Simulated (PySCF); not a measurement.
3,5-Difluoropyridine: full NMR table

| Property | Result |
| --- | --- |
| Formula | C5H3F2N |
| SMILES | Fc1cncc(F)c1 |
| Point group of the computed structure | C2v |
| Degrees of unsaturation | 4 |
| Carbon signals | 3 |
| Proton signals | 2 |

Mapped SMILES: `[F:1][c:2]1[cH:3][n:4][cH:5][c:6]([F:7])[cH:8]1`. Each H is labelled by its parent atom.

Calculated, not measured (PySCF): shielding tensors at B97-2/pcSseg-2 (GIAO), PBE0-D3(BJ)/def2-TZVP structure. No relativistic terms, no solvent model, single conformer, equivalent nuclei averaged.

Referencing at the same level of theory: 1H (σref 31.64) and 13C (σref 185.38) against TMS; 19F (σref 175.98) against CFCl3; 15N (σref 261.75) against NH3.

```tsv
carbon	δC, type	δH (multiplicity)	HMBC from (2–3 bonds)	span of the C tensor (ppm)
C2/C6	169.0, C	–	H(C3)/H(C5), H(C8)	155
C3/C5	140.8, CH	8.61 (m)	H(C3)/H(C5), H(C8)	183
C8	115.5, CH	7.19 (m)	H(C3)/H(C5)	160
```

Other nuclei:
```csv
atoms,nucleus,environment,δ (ppm),σ (ppm)
F1/F7,19F,aryl fluorine,-128.1,304.1
N4,15N,pyridine-type ring nitrogen,367.5,-105.7
```

- Carbon types of the structure: 2 × C, 3 × CH, which accounts for all hydrogens.
- δC 169.0: aromatic carbon bearing fluorine; an ipso carbon deshielded by its heteroatom.
- δC 140.8: aromatic CH next to a ring nitrogen; the adjacent pyridine-type nitrogen withdraws density from it.
- δC 115.5: aromatic CH.
- δH 8.61: hydrogen on an aromatic CH next to a ring nitrogen; ring current plus the neighbouring ring nitrogen.
- δH 7.19: hydrogen on an aromatic CH; ring-current deshielding.

Splittings by 19F in the carbon and heteronuclear signals aren't shown, as no couplings were computed. Shifts are as computed. Against solution values, carbons near 30 ppm lie about +3 ppm off and those near 130 ppm about +7 ppm. Of 1211 compounds with measured shifts, 218 miss one by over three times the rms of a fit or turn the order of signals round; such compounds aren't used in these exercises. Unscaled 19F shifts against computed CFCl3 carry errors that often reach 10 to 50 ppm. Experimental scales use liquid or dissolved standards, which lie at an offset from isolated NH3 (liquid NH3: subtract about 20 ppm). Unscaled 15N shifts of sp2 nitrogen come out 20 to 40 ppm too high even then. No couplings were computed; multiplicities are counted from neighbouring protons, with m where these are inequivalent, close in shift, in a saturated or five-membered ring or joined by F or P, and br s for small geminal =CH2 splittings.

Cost: the B97-2/pcSseg-2 NMR shielding run behind this (11 atoms in its input) needed 47 s on one thread of Arm Neoverse V1, with a peak memory of 1.4 GiB. The host was shared, so the time is rough.
